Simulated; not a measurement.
All-electron atom: the iridium ion Ir+ in [Kr] 4d10 4f14 5s2 5p5.75 5d7 6s1.25 (fractional occupations, a model configuration). Calculated with a radial shooting solver on a logarithmic mesh with Libxc functionals: Dirac Kohn-Sham, PBE, spin-unpolarised, spherical densities, finite nucleus; open shells fill j = l - 1/2 first; Fermi nuclear charge, rms radius 5.4032 fm.

Radial electron density D(r) = 4 pi r^2 rho(r):

| r (bohr) | D(r) (e/bohr) |
|---|---|
| 0.001949 | 24.62 |
| 0.002269 | 30.14 |
| 0.002663 | 36.96 |
| 0.0031 | 44.43 |
| 0.003638 | 53.29 |
| 0.004235 | 62.51 |
| 0.00497 | 72.77 |
| 0.005786 | 82.60 |
| 0.00679 | 92.41 |
| 0.007905 | 100.5 |
| 0.009276 | 106.8 |
| 0.0108 | 110.1 |
| 0.01267 | 110.4 |
| 0.01475 | 107.9 |
| 0.01731 | 103.4 |
| 0.02016 | 99.41 |
| 0.02365 | 97.86 |
| 0.02754 | 101.0 |
| 0.03231 | 110.0 |
| 0.03762 | 122.4 |
| 0.04415 | 135.1 |
| 0.05139 | 141.9 |
| 0.06031 | 139.5 |
| 0.07021 | 129.2 |
| 0.08239 | 116.5 |
| 0.09592 | 111.0 |
| 0.1126 | 116.5 |
| 0.131 | 127.3 |
| 0.1538 | 131.6 |
| 0.179 | 120.2 |
| 0.2101 | 95.89 |
| 0.2446 | 75.92 |
| 0.287 | 70.81 |
| 0.3341 | 78.21 |
| 0.3921 | 83.91 |
| 0.4565 | 76.96 |
| 0.5357 | 58.87 |
| 0.6236 | 40.85 |
| 0.7318 | 28.12 |
| 0.8519 | 22.02 |
| 0.9997 | 18.30 |
| 1.164 | 14.83 |
| 1.366 | 10.88 |
| 1.59 | 7.521 |
| 1.866 | 4.865 |
| 2.172 | 3.135 |
| 2.549 | 1.895 |
| 2.968 | 1.089 |
| 3.482 | 0.5376 |
| 4.054 | 0.2362 |
| 4.758 | 0.08157 |
| 5.539 | 0.02352 |
| 6.5 | 0.004717 |
| 7.566 | 0.0007391 |

D(r) has 4 maxima, at r = 0.0119, 0.0535, 0.149, 0.392 bohr, and minima at 0.0231, 0.0959, 0.278 bohr, inside which lie 2.02, 11.05, 30.05 electrons.

The calculation behind this needed 0.2 s of wall time on one thread (processor not recorded).
